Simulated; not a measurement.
Vertical singlet–triplet gap (eV) of eight silicon and germanium compounds: PBE beside PBE0, computed with an electronic-structure code for isolated molecules in the bases named; differences from unrounded values. The eight are the first of their class met in an unordered collection, after screening for sound electronic states; none was chosen by its value. Functionals give these values as differences of separate SCF runs (ΔSCF), EOM-CCSD as a root; each molecule has one DFT geometry for both levels.

```tsv
molecule	basis	PBE0	PBE	difference
CH3FO3Si, SMILES F[Si@H](O)OC=O	def2-TZVPD	5.10	5.15	0.05
CH4BrFOSi, SMILES F[Si](Br)(C)O	def2-SVPD	7.24	6.76	-0.48
Cl3HSeSi, SMILES Cl[Si](Cl)(Cl)[SeH]	def2-SVPD	4.83	4.62	-0.21
C4H10Si2, SMILES [SiH2](C=C)/C=C/[SiH3]	def2-SVPD	3.90	4.01	0.11
C2H8FNSi2, SMILES C=C[Si@@H](F)N[SiH3]	def2-SVPD	4.05	4.22	0.18
BF₂H₃O₂Si, SMILES OB(O)[SiH](F)F	def2-SVPD	5.27	4.96	-0.31
ClGe₂H₅, SMILES [Cl][GeH2][GeH3]	def2-SVPD	5.51	5.14	-0.36
Si(H)(Cl)2(OMe) (CH4Cl2OSi), SMILES [SiH](Cl)(OC)Cl	def2-SVPD	7.52	6.85	-0.67
```

PBE lies below PBE0 in 5 and above it in 3 of the eight; the mean signed difference is -0.21 and the largest -0.67 eV.
